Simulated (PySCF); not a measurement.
## Shieldings and the share of exact exchange

Molecule: SMILES B[C@H]([SiH3])CF, C$_{2}$H$_{8}$BFSi.

Geometry:
| atom | x (Å) | y (Å) | z (Å) |
| --- | --- | --- | --- |
| B1 | 0.012 | 1.589 | 0.033 |
| C2 | -0.423 | 0.169 | 0.424 |
| Si3 | 1.357 | -0.575 | 0.253 |
| C4 | -1.359 | -0.599 | -0.475 |
| F5 | -1.225 | -1.962 | -0.287 |
| H6 | 0.083 | 1.902 | -1.137 |
| H7 | 0.367 | 2.380 | 0.874 |
| H8 | -0.681 | 0.050 | 1.489 |
| H9 | 2.376 | 0.519 | 0.346 |
| H10 | 1.494 | -1.219 | -1.082 |
| H11 | 1.601 | -1.544 | 1.356 |
| H12 | -2.410 | -0.339 | -0.260 |
| H13 | -1.157 | -0.376 | -1.536 |

GIAO shieldings (ppm, equivalent atoms averaged) in PySCF 2.14 on the PBE0-D3(BJ)/def2-SVP geometry, basis pcSseg-2, gas phase, non-relativistic:

```tsv
functional	exact exchange (%)	σ(B1)	σ(C4)	σ(C2)	σ(F5)
BLYP	0	27.1	80.8	125.4	373.6
BP86	0	30.7	86.0	130.0	375.9
PBE	0	29.1	85.9	129.8	374.4
B3LYP	20	30.8	88.0	132.8	386.9
mPW1PW91	25	34.3	93.9	138.5	390.7
BHandHLYP	50	37.0	97.3	142.4	402.9
HF	100	50.3	111.6	157.2	423.6
```

**Question.** Fit each shielding as a line in the percentage of exact exchange.

**Answer.** σ(B1) = 28.4 + 0.21 x (rms 1.5 ppm); σ(C4) = 84.3 + 0.27 x (rms 2.0 ppm); σ(C2) = 128.6 + 0.29 x (rms 1.8 ppm); σ(F5) = 375.9 + 0.50 x (rms 1.8 ppm). The functionals also differ in their semilocal parts, which the line can't hold; Hartree–Fock has no correlation at all.

**Question.** What does the line predict for PBE0 (25 %), and what does the run give?

**Answer.** σ(B1): 33.6 predicted, 34.0 computed; σ(C4): 91.0 predicted, 94.4 computed; σ(C2): 135.8 predicted, 138.7 computed; σ(F5): 388.4 predicted, 390.3 computed ppm.

Time and hardware: 8 timed runs behind this (inputs of 13 atoms) took 24 to 55 s of wall time each (median 42 s), on one thread of Arm Neoverse V1. Of these: HF/pcSseg-2 NMR shielding, 24 s; BHandHLYP/pcSseg-2 NMR shielding, 41 s; mPW1PW91/pcSseg-2 NMR shielding, 41 s; B3LYP/pcSseg-2 NMR shielding, 43 s; BP86/pcSseg-2 NMR shielding, 55 s; BLYP/pcSseg-2 NMR shielding, 55 s. The times give a sense of scale, and aren't a controlled comparison. The hosts were shared, so the times are rough.
